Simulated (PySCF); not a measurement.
Task: Write Cartesian coordinates for InChI=1S/C4H8OP2Si/c6-8(7)4-2-1-3-5-4/h1-3,8H,6-7H2 as optimised with GFN2-xTB.

Result: 
```
atom  x, y, z in Å
P1    -1.689    1.734    1.515
Si2   -1.205   -0.382    0.899
P3    -2.210   -1.366   -0.872
C4     0.620   -0.269    0.501
C5     1.487   -0.988   -0.276
C6     2.748   -0.362   -0.157
C7     2.558    0.695    0.682
O8     1.283    0.760    1.081
H9    -1.448    2.279    0.261
H10   -3.052    1.644    1.273
H11   -1.443   -1.255    2.061
H12   -3.490   -1.208   -0.371
H13   -2.306   -0.213   -1.635
H14    1.241   -1.852   -0.859
H15    3.665   -0.653   -0.628
H16    3.232    1.444    1.050
```

Orientation and origin are arbitrary. Atoms count from 1 in this order. Si2 (SiH silicon) is distorted tetrahedral (angles from 102.2° to 121.8°). The C–C distances run from 1.363 Å (C6–C7, aromatic) to 1.412 Å (C5–C6, aromatic), a spread of 0.049 Å. P1 (three-coordinate phosphorus) is pyramidal (angles 95.9°, 94.8° and 92.2°, sum 282.9°, 0.84 Å off the plane of its three neighbours). O8 (furan-type oxygen) is bent (angle 107.6°).

Bonds between heavy atoms (Å): P1–Si2 2.256, Si2–P3 2.262, Si2–C4 1.871, C4–C5 1.368, C5–C6 1.412, C6–C7 1.363, C7–O8 1.338, C4–O8 1.354.

Structure optimised with GFN2-xTB, isolated species.

Point group: C1 (no symmetry element, even within 0.4 Å). Not checked by GFN2-xTB frequencies. One conformer, not necessarily the lowest (H–P1–Si2–P3 -54° and 39°, P1–Si2–P3–H -58° and 34°, P1–Si2–C4–C5 -157°).

All values are computed, not measured.

Cost: the PBE0/pcSseg-1 NMR shielding run behind this (16 atoms in its input) took 31 s on one thread of Arm Neoverse V1, with a peak memory of 1 GiB. The host was shared with other jobs, which can slow a run.
